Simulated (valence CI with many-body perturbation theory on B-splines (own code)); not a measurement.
E1 line list for Mc¹⁰²⁺

Computed by configuration interaction combined with many-body perturbation theory (CI+MBPT): three valence electrons over a frozen Dirac-Fock core [Ne], a basis of 11 s, 11 p, 10 d, 8 f, 5 g, 2 h functions for each j, with the one-electron correlation potential Σ1, the two-electron term Σ2, the three-electron term Σ3, Breit, model QED; selected CI, second order for the rest, scaled by the run's own slope (own B-spline code, finite nucleus).

No measured spectrum was set against this ion. As an estimate, large intervals hold to a few tenths of a per cent, small ones and those within an open d or f shell to about a per cent. The start configuration was taken from a lighter ion of the sequence.

Lines 51 to 100 of 568 in falling wavelength, among levels below 13136 eV, chosen from the strongest by gf and those to the six lowest levels. Wavelengths and rates use the calculated energies. Electric multipoles are in the length gauge with retardation, E1 and E2 with the static RPA response of the core. Weak lines are less certain than strong ones. Lines between different terms over intervals too small for the method are left out, as are lines whose strength nearly cancels. The highest levels of a list are the least certain.

Levels are named by their leading jj configuration (3d3/2^4 stands for four electrons in 3d with j = 3/2), which in mixed levels can hold well under half, so a name can repeat and another be missing. Letters in brackets count levels of one name in rising energy.

```csv
λ vac (Å),Upper,Lower,A (s⁻¹),S (a.u.) with core polarisation,S without
29.45,(3s 3p1/2 3d3/2) J=3/2 [b],(3s 3p1/2 3p3/2) J=3/2 [b],2.21e+09,1.12e-04,1.12e-04
27.63,(3s 3p1/2 3d3/2) J=3/2 [b],(3s 3p1/2 3p3/2) J=5/2,2.50e+10,1.04e-03,1.05e-03
27.12,(3s 3p1/2 3d3/2) J=1/2,(3s 3p1/2 3p3/2) J=3/2 [a],1.30e+10,2.57e-04,2.60e-04
25.74,(3s 3p1/2 3d3/2) J=3/2 [b],(3s 3p1/2 3p3/2) J=3/2 [a],1.05e+09,3.52e-05,3.51e-05
13.54,(3p1/2 3d5/2^2) J=9/2,(3s 3d3/2 3d5/2) J=7/2 [b],5.23e+11,6.41e-03,6.45e-03
13.06,(3s 3p3/2 3d5/2) J=3/2 [a],(3s 3p3/2^2) J=3/2,1.40e+12,6.14e-03,6.19e-03
13.02,(3p1/2 3d3/2 3d5/2) J=7/2 [b],(3s 3d3/2^2) J=5/2,7.67e+11,6.68e-03,6.73e-03
12.99,(3s 3d5/2^2) J=5/2,(3s 3p3/2 3d5/2) J=3/2 [b],1.01e+12,6.57e-03,6.62e-03
12.99,(3p1/2 3d5/2^2) J=9/2,(3s 3d3/2 3d5/2) J=7/2 [a],1.12e+12,1.21e-02,1.22e-02
12.96,(3s 3d5/2^2) J=9/2,(3s 3p3/2 3d5/2) J=7/2 [b],8.33e+11,8.94e-03,9.00e-03
12.83,(3s 3d5/2^2) J=7/2,(3s 3p3/2 3d5/2) J=5/2 [b],4.71e+12,3.92e-02,3.95e-02
12.76,(3p1/2 3d3/2 3d5/2) J=5/2 [b],(3s 3d3/2^2) J=3/2,1.11e+12,6.84e-03,6.89e-03
12.69,(3s 3d3/2 3d5/2) J=3/2 [b],(3s 3p3/2 3d3/2) J=1/2 [c],1.38e+12,5.59e-03,5.63e-03
12.67,(3s 3d3/2 3d5/2) J=5/2 [b],(3s 3p3/2 3d3/2) J=5/2 [b],1.20e+12,7.22e-03,7.27e-03
12.67,(3s 3d3/2 3d5/2) J=7/2 [b],(3s 3p3/2 3d3/2) J=5/2 [b],3.23e+12,2.60e-02,2.62e-02
12.66,(3p1/2 3d3/2 3d5/2) J=7/2 [a],(3p1/2 3p3/2 3d3/2) J=7/2,7.38e+11,5.92e-03,5.96e-03
12.66,(3p1/2 3d5/2^2) J=7/2,(3p1/2 3p3/2 3d5/2) J=5/2 [b],4.29e+12,3.44e-02,3.47e-02
12.65,(3s 3d5/2^2) J=3/2,(3s 3p3/2 3d5/2) J=3/2 [b],1.88e+12,7.50e-03,7.56e-03
12.63,(3p1/2 3d5/2^2) J=5/2,(3p1/2 3p3/2 3d5/2) J=3/2 [b],1.36e+12,8.10e-03,8.16e-03
12.59,(3p3/2 3d3/2 3d5/2) J=7/2 [b],(3p3/2^2 3d3/2) J=7/2,2.01e+12,1.58e-02,1.60e-02
12.58,(3p1/2 3d5/2^2) J=3/2,(3p1/2 3p3/2 3d5/2) J=1/2,1.30e+12,5.09e-03,5.12e-03
12.57,(3s 3p1/2 3d5/2) J=3/2,(3s 3p1/2 3p3/2) J=1/2,2.80e+12,1.10e-02,1.10e-02
12.56,(3d3/2^2 3d5/2) J=5/2 [a],(3p3/2 3d3/2^2) J=5/2,1.25e+12,7.36e-03,7.42e-03
12.55,(3s 3p1/2 3d5/2) J=5/2 [a],(3s 3p1/2 3p3/2) J=5/2,1.07e+11,6.25e-04,6.29e-04
12.55,(3p3/2 3d3/2 3d5/2) J=5/2 [a],(3p3/2^2 3d3/2) J=3/2 [a],1.48e+12,8.65e-03,8.72e-03
12.54,(3p3/2 3d3/2 3d5/2) J=3/2 [a],(3p3/2^2 3d3/2) J=3/2 [a],1.30e+12,5.05e-03,5.08e-03
12.54,(3p1/2 3p3/2 3d5/2) J=3/2 [a],(3p1/2 3p3/2^2) J=3/2,1.86e+12,7.22e-03,7.28e-03
12.51,(3s 3d3/2 3d5/2) J=1/2,(3s 3p3/2 3d3/2) J=1/2 [c],3.12e+12,6.02e-03,6.07e-03
12.49,(3p3/2 3d3/2 3d5/2) J=3/2 [c],(3p3/2^2 3d3/2) J=3/2 [b],2.72e+12,1.05e-02,1.05e-02
12.47,(3s 3d5/2^2) J=9/2,(3s 3p3/2 3d5/2) J=7/2 [a],4.34e+12,4.16e-02,4.19e-02
12.47,(3s 3d3/2 3d5/2) J=5/2 [b],(3s 3p3/2 3d3/2) J=3/2 [b],1.94e+12,1.11e-02,1.12e-02
12.45,(3d3/2^2 3d5/2) J=3/2,(3p3/2 3d3/2^2) J=1/2,1.24e+12,4.74e-03,4.77e-03
12.42,(3d3/2^2 3d5/2) J=5/2 [a],(3p3/2 3d3/2^2) J=3/2 [a],2.10e+12,1.19e-02,1.20e-02
12.42,(3d3/2^2 3d5/2) J=9/2,(3p3/2 3d3/2^2) J=7/2,3.60e+12,3.40e-02,3.43e-02
12.42,(3p1/2 3d3/2 3d5/2) J=5/2 [a],(3p1/2 3p3/2 3d3/2) J=3/2 [a],1.92e+12,1.09e-02,1.10e-02
12.41,(3s 3d5/2^2) J=3/2,(3s 3p3/2 3d5/2) J=1/2,1.82e+12,6.89e-03,6.94e-03
12.41,(3p1/2 3d5/2^2) J=9/2,(3p1/2 3p3/2 3d5/2) J=7/2 [b],2.83e+12,2.66e-02,2.68e-02
12.40,(3s 3p3/2 3d5/2) J=1/2,(3s 3p3/2^2) J=1/2,3.89e+12,7.32e-03,7.37e-03
12.39,(3p3/2 3d3/2 3d5/2) J=5/2 [d],(3p3/2^2 3d3/2) J=3/2 [b],3.76e+12,2.12e-02,2.14e-02
12.38,(3s 3d5/2^2) J=7/2,(3s 3p3/2 3d5/2) J=7/2 [b],1.99e+12,1.49e-02,1.50e-02
12.37,(3p1/2 3d3/2 3d5/2) J=9/2,(3p1/2 3p3/2 3d3/2) J=7/2,3.33e+12,3.11e-02,3.13e-02
12.37,(3d3/2^2 3d5/2) J=7/2,(3p3/2 3d3/2^2) J=5/2,2.82e+12,2.11e-02,2.12e-02
12.36,(3d3/2^2 3d5/2) J=7/2,(3p3/2 3d3/2^2) J=7/2,8.66e+11,6.45e-03,6.50e-03
12.35,(3p1/2 3d3/2 3d5/2) J=3/2 [a],(3p1/2 3p3/2 3d3/2) J=1/2 [a],1.25e+12,4.66e-03,4.69e-03
12.34,(3s 3p3/2 3d5/2) J=5/2 [a],(3s 3p3/2^2) J=5/2,2.78e+12,1.55e-02,1.56e-02
12.33,(3p3/2^2 3d5/2) J=3/2,(3p3/2^3) J=3/2,5.05e+12,1.87e-02,1.88e-02
12.33,(3p3/2 3d3/2 3d5/2) J=7/2 [c],(3p3/2^2 3d3/2) J=5/2,5.41e+12,4.01e-02,4.04e-02
12.33,(3d3/2^2 3d5/2) J=1/2,(3p3/2 3d3/2^2) J=1/2,2.98e+12,5.50e-03,5.54e-03
12.33,(3d3/2^2 3d5/2) J=5/2 [b],(3p3/2 3d3/2^2) J=3/2 [b],3.55e+12,1.97e-02,1.98e-02
12.31,(3p3/2 3d3/2 3d5/2) J=5/2 [c],(3p3/2^2 3d3/2) J=5/2,2.69e+12,1.49e-02,1.50e-02
```

Timing: the calculation behind this needed 44 s on one thread of AMD EPYC 9R45 (Zen 5). The host was shared with other jobs, which can slow a run.
